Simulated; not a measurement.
`N[CH2][SnH3]` + `FC[SiH3]` → `FC[SiH2][SnH3]` + CH₃NH₂  (formal exchange of groups at the Sn–C bond)

Isolated molecules relaxed with PBE0-D4/def2-TZVP; ΔE leaves out vibrations. CCSD(T)/CBS adds triple-zeta CCSD(T) − MP2 to the extrapolated MP2 energy (def2 sets, frozen cores). DFT in def2-TZVPP. Elements past krypton have def2 core potentials. For Sn outer-core shells are correlated without core-valence functions, which leaves a few kJ/mol of doubt a bond. One conformer a species, not always the lowest.

```json
{"level": "ωB97M-V", "ΔE (kcal/mol)": "-13.7"}
{"level": "B2PLYP", "ΔE (kcal/mol)": "-13.6"}
{"level": "MP2/def2-TZVPP", "ΔE (kcal/mol)": "-12.6"}
{"level": "CCSD(T)/def2-TZVPP", "ΔE (kcal/mol)": "-13.1"}
```

Question: What does CCSD(T)/CBS give? (An estimate is asked.)

Answer: The calculation gave: -13.7 kcal/mol. The listed levels differ from it by 0.0, 0.1, 1.1, 0.6 kcal/mol.

Largest T1 diagnostic among the species: 0.013.

CCSD(T)/CBS has its own doubt, a few kJ/mol and more with outer-core shells, so smaller differences from it don't rank the levels.

Wall times of runs on species here (7 to 11 atoms): PBE0-D4/def2-TZVPP single point (4 runs), 1.1 to 2.7 s each; CCSD(T)/def2-TZVPP single point (4 runs), 7 s to 2.7 min each. They ran on 2 to 4 threads of Arm Neoverse V2 (where recorded). Some hosts were shared with other jobs. The program was a development build.
